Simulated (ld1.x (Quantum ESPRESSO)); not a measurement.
## PBE PAW dataset for antimony (Sb), fully relativistic all-electron reference.

The input file (ld1.x (Quantum ESPRESSO) 7.5):

```
&input
   title='Sb', zed=51., rel=2, dft='PBE', iswitch=3,
   config='[Kr] 4d10 5s2 5p3', rel_dist='average',
   nld=5, rlderiv=2.95, eminld=-4.0, emaxld=5.0, deld=0.02
 /
 &inputp
   pseudotype=3, lpaw=.true., tm=.true., lloc=-1, rcloc=2.55,
   nlcc=.true., new_core_ps=.true., rcore=0.70,
   which_augfun='BG', rmatch_augfun=1.10,
   file_pseudopw='Sb.UPF', file_wfcaegen='ae.wfc', file_wfcncgen='nc.wfc', file_beta='beta', file_chi='chi', file_wfcusgen='us.wfc'
 /
6
5S  1  0   2.00   0.00  1.15  1.45  0.0
5S  1  0   0.00  -0.60  1.15  1.45  0.0
5P  2  1   3.00   0.00  2.25  2.70  0.0
5P  2  1   0.00   4.55  2.25  2.70  0.0
4D  3  2  10.00   0.00  1.30  1.60  0.0
4D  3  2   0.00   1.55  1.30  1.60  0.0
 &test
   configts(1)='4d10 5s2 5p3'
 /
```

Command:

```bash
ld1.x < Sb.in > Sb.out
```

The program printed (shortened: banner, matrices, multipoles, cross overlaps and the repeated all-electron block are left out):

```
[... start of the log left out ...]
       Zero norm: self consistency problem; state:  2 (l=  2, j=2.5)
       Zero norm: self consistency problem; state:  3 (l=  0, j=0.5)
       Zero norm: self consistency problem; state:  4 (l=  1, j=0.5)
       Zero norm: self consistency problem; state:  5 (l=  1, j=1.5)
       Zero norm: self consistency problem; state:  1 (l=  2, j=1.5)
       Zero norm: self consistency problem; state:  2 (l=  2, j=2.5)
       Zero norm: self consistency problem; state:  3 (l=  0, j=0.5)
       Zero norm: self consistency problem; state:  4 (l=  1, j=0.5)
       Zero norm: self consistency problem; state:  5 (l=  1, j=1.5)
       Zero norm: self consistency problem; state:  1 (l=  2, j=1.5)
       Zero norm: self consistency problem; state:  2 (l=  2, j=2.5)
       Zero norm: self consistency problem; state:  3 (l=  0, j=0.5)
       Zero norm: self consistency problem; state:  4 (l=  1, j=0.5)
       Zero norm: self consistency problem; state:  5 (l=  1, j=1.5)
       Zero norm: self consistency problem; state:  1 (l=  2, j=1.5)
       Zero norm: self consistency problem; state:  2 (l=  2, j=2.5)
       Zero norm: self consistency problem; state:  3 (l=  0, j=0.5)
       Zero norm: self consistency problem; state:  4 (l=  1, j=0.5)
       Zero norm: self consistency problem; state:  5 (l=  1, j=1.5)
       Zero norm: self consistency problem; state:  1 (l=  2, j=1.5)
       Zero norm: self consistency problem; state:  2 (l=  2, j=2.5)
       Zero norm: self consistency problem; state:  3 (l=  0, j=0.5)
       Zero norm: self consistency problem; state:  4 (l=  1, j=0.5)
       Zero norm: self consistency problem; state:  5 (l=  1, j=1.5)
       Zero norm: self consistency problem; state:  1 (l=  2, j=1.5)
       Zero norm: self consistency problem; state:  2 (l=  2, j=2.5)
       Zero norm: self consistency problem; state:  3 (l=  0, j=0.5)
       Zero norm: self consistency problem; state:  4 (l=  1, j=0.5)
       Zero norm: self consistency problem; state:  5 (l=  1, j=1.5)

 %%%%%%%%%%%%%%%%%%%%%%%%%%%%%%%%%%%%%%%%%%%%%%%%%%%%%%%%%%%%%%%%%%%%%%%%%%%%%%
     Error in routine run_pseudo (1):
     Errors in PS-KS equation
 %%%%%%%%%%%%%%%%%%%%%%%%%%%%%%%%%%%%%%%%%%%%%%%%%%%%%%%%%%%%%%%%%%%%%%%%%%%%%%

     stopping ...
```

The run stopped because the pseudo-atom solver did not find the valence states with the expected number of nodes, which is the usual sign of a ghost state.

The run took about 0.92 s on one core of a shared server CPU.
